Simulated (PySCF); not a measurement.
Isomers of C7H12F2.

All values: PBE0/pcSseg-1 (PySCF) at GFN2-xTB geometries, gas phase, one conformer each.

Problem. Rank by HOMO–LUMO gap, highest first.
A. `[CH3:1][CH2:2][C@@H:3]([CH3:4])[C@@H:5]1[C@H:6]([F:7])[C@@H:8]1[F:9]` with C1–C2–C3–C4 176°, C2–C3–C5–C6 165°
B. `[F:1][CH:2]([F:3])[CH:4]1[CH2:5][CH2:6][CH2:7][CH2:8][CH2:9]1` with F1–C2–C4–C5 -65°, C2–C4–C5–C6 180°, C4–C5–C6–C7 -57°, C5–C6–C7–C8 58°, C6–C7–C8–C9 -58°
C. `[F:1][C@@H:2]1[CH2:3][CH2:4][CH2:5][CH2:6][C@@H:7]([F:8])[CH2:9]1` with F1–C2–C3–C4 151°, C2–C3–C4–C5 74°, C3–C4–C5–C6 -56°, C4–C5–C6–C7 74°
D. `[CH3:1][CH2:2]/[C:3](=[CH:4]/[CH2:5][F:6])[CH2:7][CH2:8][F:9]` with C1–C2–C3–C4 97°, C3–C4–C5–F6 152°, C2–C3–C7–C8 -94°, C3–C7–C8–F9 -69°
E. `[CH2:1]=[C:2]([CH:3]([F:4])[F:5])[C:6]([CH3:7])([CH3:8])[CH3:9]` with C1–C2–C3–F4 31°
F. 1,1-difluorotetramethylcyclopropane (`CC1(C(C)(C)C1(F)F)C`)

Solution. C (10.10 eV), B (9.96 eV), A (8.86 eV), F (8.71 eV), E (7.58 eV), D (7.32 eV).

Problem. Rank by HOMO energy, lowest first.
A. `[CH3:1][CH2:2][C@@H:3]([CH3:4])[C@@H:5]1[C@H:6]([F:7])[C@@H:8]1[F:9]` with C1–C2–C3–C4 176°, C2–C3–C5–C6 165°
B. 1,1-difluorotetramethylcyclopropane (`CC1(C)C(C)(C)C1(F)F`)
C. `[CH2:1]=[C:2]([CH:3]([F:4])[F:5])[C:6]([CH3:7])([CH3:8])[CH3:9]` with C1–C2–C3–F4 31°
D. `[CH3:1][CH2:2]/[C:3](=[CH:4]/[CH2:5][F:6])[CH2:7][CH2:8][F:9]` with C1–C2–C3–C4 97°, C3–C4–C5–F6 152°, C2–C3–C7–C8 -94°, C3–C7–C8–F9 -69°
E. `[F:1][C@@H:2]1[CH2:3][CH2:4][CH2:5][CH2:6][C@@H:7]([F:8])[CH2:9]1` with F1–C2–C3–C4 151°, C2–C3–C4–C5 74°, C3–C4–C5–C6 -56°, C4–C5–C6–C7 74°
F. `[F:1][CH:2]([F:3])[CH:4]1[CH2:5][CH2:6][CH2:7][CH2:8][CH2:9]1` with F1–C2–C4–C5 -65°, C2–C4–C5–C6 180°, C4–C5–C6–C7 -57°, C5–C6–C7–C8 58°, C6–C7–C8–C9 -58°

Solution. E (-8.87 eV), F (-8.59 eV), A (-7.95 eV), C (-7.82 eV), B (-7.52 eV), D (-7.12 eV).

Problem. Rank by LUMO energy, lowest first.
A. 1,1-difluorotetramethylcyclopropane, `C1(C)(C)C(F)(C1(C)C)F`
B. `[CH3:1][CH2:2][C@@H:3]([CH3:4])[C@@H:5]1[C@H:6]([F:7])[C@@H:8]1[F:9]` with C1–C2–C3–C4 176°, C2–C3–C5–C6 165°
C. `[CH2:1]=[C:2]([CH:3]([F:4])[F:5])[C:6]([CH3:7])([CH3:8])[CH3:9]` with C1–C2–C3–F4 31°
D. `[F:1][CH:2]([F:3])[CH:4]1[CH2:5][CH2:6][CH2:7][CH2:8][CH2:9]1` with F1–C2–C4–C5 -65°, C2–C4–C5–C6 180°, C4–C5–C6–C7 -57°, C5–C6–C7–C8 58°, C6–C7–C8–C9 -58°
E. `[CH3:1][CH2:2]/[C:3](=[CH:4]/[CH2:5][F:6])[CH2:7][CH2:8][F:9]` with C1–C2–C3–C4 97°, C3–C4–C5–F6 152°, C2–C3–C7–C8 -94°, C3–C7–C8–F9 -69°

Solution. C (-0.24 eV), E (0.20 eV), B (0.91 eV), A (1.19 eV), D (1.37 eV).

All values together:

```tsv
SMILES	μ (D)	HOMO (eV)	LUMO (eV)	lowest IAO charge (e)	highest IAO charge (e)	lowest Hirshfeld charge (e)	highest Hirshfeld charge (e)
CC[C@@H](C)[C@@H]1[C@H](F)[C@@H]1F	2.48	-7.95	0.91	-0.417 (C)	+0.150 (H)	-0.122 (C)	+0.054 (H)
F[C@@H]1CCCC[C@@H](F)C1	2.47	-8.87	1.23	-0.337 (F)	+0.186 (C)	-0.121 (F)	+0.069 (C)
C=C(C(F)F)C(C)(C)C	2.49	-7.82	-0.24	-0.417 (C)	+0.440 (C)	-0.121 (C)	+0.147 (C)
FC(F)C1CCCCC1	2.25	-8.59	1.37	-0.310 (F)	+0.448 (C)	-0.107 (F)	+0.149 (C)
CC1(C)C(C)(C)C1(F)F	2.38	-7.52	1.19	-0.417 (C)	+0.536 (C)	-0.117 (C)	+0.158 (C)
CC/C(=C/CF)CCF	3.48	-7.12	0.20	-0.412 (C)	+0.155 (H)	-0.132 (F)	+0.049 (H)
```

Conformers: `[CH3:1][CH2:2][C@@H:3]([CH3:4])[C@@H:5]1[C@H:6]([F:7])[C@@H:8]1[F:9]` with C1–C2–C3–C4 176°, C2–C3–C5–C6 165°; `[F:1][C@@H:2]1[CH2:3][CH2:4][CH2:5][CH2:6][C@@H:7]([F:8])[CH2:9]1` with F1–C2–C3–C4 151°, C2–C3–C4–C5 74°, C3–C4–C5–C6 -56°, C4–C5–C6–C7 74°; `[CH2:1]=[C:2]([CH:3]([F:4])[F:5])[C:6]([CH3:7])([CH3:8])[CH3:9]` with C1–C2–C3–F4 31°; `[F:1][CH:2]([F:3])[CH:4]1[CH2:5][CH2:6][CH2:7][CH2:8][CH2:9]1` with F1–C2–C4–C5 -65°, C2–C4–C5–C6 180°, C4–C5–C6–C7 -57°, C5–C6–C7–C8 58°, C6–C7–C8–C9 -58°; `[CH3:1][CH2:2]/[C:3](=[CH:4]/[CH2:5][F:6])[CH2:7][CH2:8][F:9]` with C1–C2–C3–C4 97°, C3–C4–C5–F6 152°, C2–C3–C7–C8 -94°, C3–C7–C8–F9 -69°.

Timing: 6 timed runs behind this (PBE0/pcSseg-1 NMR shielding; inputs of 21 atoms) took 39 s to 1.8 min of wall time each (median 75 s), on one thread of Arm Neoverse N1 or Intel Xeon at 2.5 GHz (where recorded). Some hosts were shared with other jobs.
